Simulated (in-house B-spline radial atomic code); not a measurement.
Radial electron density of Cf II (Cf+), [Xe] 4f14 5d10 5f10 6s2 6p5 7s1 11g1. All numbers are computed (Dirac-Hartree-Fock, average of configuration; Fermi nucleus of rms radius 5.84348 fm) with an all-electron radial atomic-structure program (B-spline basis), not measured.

Columns: r (bohr), 4πr²n(r) (electrons per bohr), bar.

```
0.000276    5.762 #
0.000373    8.861 ##
0.000505    13.45 ###
0.000682    20.02 #####
0.000923    29.41 #######
 0.00125     42.4 ##########
 0.00169    59.51 ##############
 0.00228    80.75 ###################
 0.00309    105.6 ########################
 0.00417    130.2 ##############################
 0.00564    149.8 ###################################
 0.00763      158 #####################################
  0.0103    152.2 ###################################
   0.014    139.8 ################################
  0.0189    139.4 ################################
  0.0255    162.6 ######################################
  0.0345      190 ############################################
  0.0466    183.8 ###########################################
  0.0631    157.8 #####################################
  0.0853      172 ########################################
   0.115    188.2 ############################################
   0.156    139.8 ################################
   0.211    126.3 #############################
   0.285    138.1 ################################
   0.386    81.02 ###################
   0.522    48.98 ###########
   0.705     44.2 ##########
   0.954    27.66 ######
    1.29    15.36 ####
    1.74    7.166 ##
    2.36    2.232 #
    3.19   0.6818 
    4.31    0.222 
    5.83  0.03636 
    7.88 0.006111 
    10.7 0.000941 
    14.4 0.003579 
    19.5 0.0003798 
    26.4 0.005488 
    35.7 0.007252 
    48.2 0.007147 
    65.2 0.007967 
    88.2 0.007753 
     119 0.008377 
     161 1.079e-05 
     218 2.697e-11 
     292 3.478e-16
```

On this grid the curve has 8 maxima, near 0.00763, 0.0345, 0.115, 0.285, 14.4, 35.7, 65.2, 119 bohr.

The 7s1/2 radial function P(r) = rR(r), positive near the nucleus, with its small component Q(r) (sign convention: Q ≈ (P' + κP/r)/2c):

```json
{"r (bohr)": "0.000204", "P": "0.01004", "Q": "-0.003543"}
{"r (bohr)": "0.000373", "P": "0.01533", "Q": "-0.006073"}
{"r (bohr)": "0.000682", "P": "0.02272", "Q": "-0.009519"}
{"r (bohr)": "0.00125", "P": "0.0324", "Q": "-0.01418"}
{"r (bohr)": "0.00228", "P": "0.043", "Q": "-0.01997"}
{"r (bohr)": "0.00417", "P": "0.04962", "Q": "-0.02589"}
{"r (bohr)": "0.00763", "P": "0.04007", "Q": "-0.02857"}
{"r (bohr)": "0.014", "P": "-0.002231", "Q": "-0.02163"}
{"r (bohr)": "0.0255", "P": "-0.06342", "Q": "-0.001562"}
{"r (bohr)": "0.0466", "P": "-0.04362", "Q": "0.01611"}
{"r (bohr)": "0.0853", "P": "0.09303", "Q": "0.002024"}
{"r (bohr)": "0.156", "P": "-0.02721", "Q": "-0.01028"}
{"r (bohr)": "0.285", "P": "-0.07603", "Q": "0.008"}
{"r (bohr)": "0.522", "P": "0.1897", "Q": "-0.003635"}
{"r (bohr)": "0.954", "P": "-0.2977", "Q": "-0.0004305"}
{"r (bohr)": "1.74", "P": "0.147", "Q": "0.002731"}
{"r (bohr)": "3.19", "P": "0.6446", "Q": "-0.0009689"}
{"r (bohr)": "5.83", "P": "0.1835", "Q": "-0.0005781"}
{"r (bohr)": "10.7", "P": "0.003064", "Q": "-1.15e-05"}
```

Time and hardware: the calculation behind this took 12 s of wall time on one thread (processor not recorded).
